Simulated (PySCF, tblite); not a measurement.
Species: C₆H₁₁BSSi.
SMILES with atom numbers: `[SiH3:1][S:2][BH:3][C@H:4]1[CH2:5][CH2:6][C:7]12[CH:8]=[CH:9]2` (hydrogens: H10, H11, H12 on Si1; H13 on B3; H14 on C4; H15, H16 on C5; H17, H18 on C6; H19 on C8; H20 on C9)

Jobs on this species (20 atoms, 82 electrons) with PySCF (density fitting) and tblite. Hardware of each: one thread, Arm Neoverse V1 (aarch64), no GPU, shared host. Other jobs ran on the host; a repeat could differ by tens of per cent or more.

```
level and settings                                                             work  basis functions  SCF cycles  wall time
     PBE0/pcSseg-1  shieldings, ring-centre shieldings, charges and field gradients              222           ?          ?
          GFN2-xTB                                    Hessian by finite differences                –           –          –
          GFN2-xTB                                                L-BFGS relaxation                –           –          –
```

Task: Fill in the missing figures.

Result: 
- PBE0/pcSseg-1; shieldings, ring-centre shieldings, charges and field gradients: 52 s, 14 SCF cycles
